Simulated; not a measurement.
Values are calculated unless marked as measured or tabulated.
All-electron atom: the potassium ion K16+ in [He] 2s1 (the NIST ground configuration). Code: a radial shooting solver on a logarithmic mesh with Libxc functionals. Model: non-relativistic Kohn-Sham, PBEsol, spin-polarised, spherical densities, point nucleus; open shells are filled with parallel spins first.

Normalised radial functions P(r) = r R(r), r in bohr:

r	1s up	2s up
0.003205	0.4901	0.1633
0.004274	0.6405	0.2133
0.005701	0.8314	0.2767
0.007604	1.0695	0.3556
0.01014	1.3594	0.4511
0.01363	1.7105	0.5654
0.01819	2.0930	0.6869
0.02426	2.4888	0.8060
0.03235	2.8492	0.8992
0.04315	3.1014	0.9288
0.05755	3.1578	0.8435
0.07676	2.9427	0.5872
0.1024	2.4384	0.1233
0.1365	1.7292	-0.5228
0.1821	0.9977	-1.2197
0.2429	0.4383	-1.7297
0.3266	0.1287	-1.7982
0.4356	0.0238	-1.3735
0.5809	0.0023	-0.7368
0.7748	0.0001	-0.2541
1.033	0.0000	-0.0493

1s up: eigenvalue -4373.0 eV, 0 radial nodes, <r> = 0.0809 bohr, 90 % of the charge inside 0.144 bohr. 2s up: eigenvalue -1001.5 eV, 1 radial node at r = 0.109 bohr, <r> = 0.338 bohr, 90 % of the charge inside 0.515 bohr.

Run time: the calculation behind this needed 0.05 s on one thread (processor not recorded).
